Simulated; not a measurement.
## Ligand exchange: C2H7GaO + CH5BO3 → CH5GaO2 + C2H7BO2

Gas-phase species: C2H7GaO `C[O][GaH][CH3]`, singlet; CH5BO3 `COB(O)O`, singlet; CH5GaO2 `C[O][GaH][OH]`, singlet; C2H7BO2 `COB(C)O`, singlet. The partners trade CH3 for OH: Ga–CH3 and B–OH bonds give way to Ga–OH and B–CH3.

Shapes, held fixed at every level: PBE0-D4/def2-TZVP. Flexible molecules stand in one conformer, not always the lowest. Programs: an electronic-structure code. The zero-point and thermal change to 298 K, harmonic and unscaled (PBE0-D4/def2-TZVP), is -0.5 kJ/mol.

```tsv
level	kind	ΔH(298 K) (kJ/mol)	less CCSD(T)/def2-TZVPP
HF/def2-SVP	Hartree–Fock	+62.4	+16.7
PBE-D4/def2-TZVPP	GGA	+44.8	-0.9
r2SCAN0-D4/def2-TZVPP	global hybrid	+50.6	+4.9
wB97M-V/def2-TZVPP	range-separated hybrid	+48.6	+2.9
B2PLYP/def2-TZVPP	double hybrid	+45.2	-0.5
CCSD(T)/def2-SVP	coupled cluster or CI	+51.4	+5.7
CCSD/def2-SVP	coupled cluster or CI	+52.6	+6.9
CCSD(T)/def2-TZVPP	coupled cluster or CI	+45.7	0.0
```

The highest level, CCSD(T)/def2-TZVPP, gives ΔH(298 K) = +45.7 kJ/mol; the levels span +44.8 to +62.4. The column of differences is taken from that level and isn't an error. No measured value is set beside it here. Relativity is left out for Ga. Outer-core shells of Ga are correlated, in sets that cover them unevenly.

Timing: 28 timed runs behind this (inputs of 9 to 12 atoms) took 1.4 s to 6.3 min of wall time each (median 5.8 s), on 2 to 4 threads of AMD EPYC 7R13 or Arm Neoverse V2 (where recorded), plus one NVIDIA H100 GPU for 2 of the runs. Some hosts and some GPUs were shared, and the program was a development build.
